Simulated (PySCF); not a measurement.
## Telling isomers of C₇H₁₃NSi apart by NMR

Method: GFN2-xTB structure, NMR shieldings at PBE0/pcSseg-1/GIAO, in PySCF 2.14.0 with density-fitted response routines (no relativistic terms, fast rotation and ring inversion assumed for equivalent nuclei, isolated molecule, single conformer).

Shifts are taken against calculated references (same method and geometry level): ¹H and ¹³C against TMS. Where no couplings were computed, multiplicities follow the n + 1 count of equivalent neighbours, and m marks all less simple cases (inequivalent or close neighbours, rings, F or P nearby). Shifts are as computed. Against solution values, carbons near 30 ppm lie about +3 ppm off and those near 130 ppm about +5 ppm. Of 1309 compounds with measured shifts, 239 miss one by over three times the rms of a fit or turn the order of signals round; such compounds aren't used in these exercises.

(1) Tabulate the signals of `CCc1cc(C)n([SiH3])c1`, `C/N=C\C/C(C)=C1/C[SiH2]1` and their relative energies.

(2) What is the quickest way to tell CCc1cc(C)n([SiH3])c1 from C/N=C\C/C(C)=C1/C[SiH2]1?

Answers

(1) 
| SMILES | carbon types | δC | δH | E rel. (kcal/mol) |
| --- | --- | --- | --- | --- |
| CCc1cc(C)n([SiH3])c1 | 2×C 2×CH 1×CH2 2×CH3 | 137.4, 135.3, 125.3, 117.7, 25.2, 21.9, 15.5 | 6.35 (m, 1H), 6.25 (m, 1H), 5.01 (s, 3H), 2.47 (q, 2H), 2.45 (s, 3H), 1.15 (t, 3H) | 0.0 |
| C/N=C\C/C(C)=C1/C[SiH2]1 | 2×C 1×CH 2×CH2 2×CH3 | 168.6, 153.7, 130.3, 44.6, 41.6, 24.8, 0.5 | 7.43 (t, 1H), 3.62 (s, 3H), 3.26 (m, 2H), 3.13 (d, 2H), 2.14 (s, 3H), 1.19 (m, 2H) | 69.0 |

Energies are electronic energies at PBE0/pcSseg-1 on these geometries, without zero-point or thermal terms, each for the one conformer computed, which needn't be the lowest.

(2) Both give the same number of carbon signals, but DEPT or the intensities differ. The first has an aromatic CH at 117.7 ppm, the second a C=N carbon (CH) at 168.6 ppm. Their most deshielded carbons lie at 137.4 and 168.6 ppm. In the proton spectra the most deshielded non-exchanging signals are 6.35 (m, 1H) and 7.43 (t, 1H).

Of two timed runs behind this (PBE0/pcSseg-1 NMR shielding; inputs of 22 atoms), the shorter needed 1.7 min of wall time and the longer 1.9 min, on one thread of Arm Neoverse N1 or Intel Xeon at 2.5 GHz. The hosts were shared with other jobs, which can slow a run.
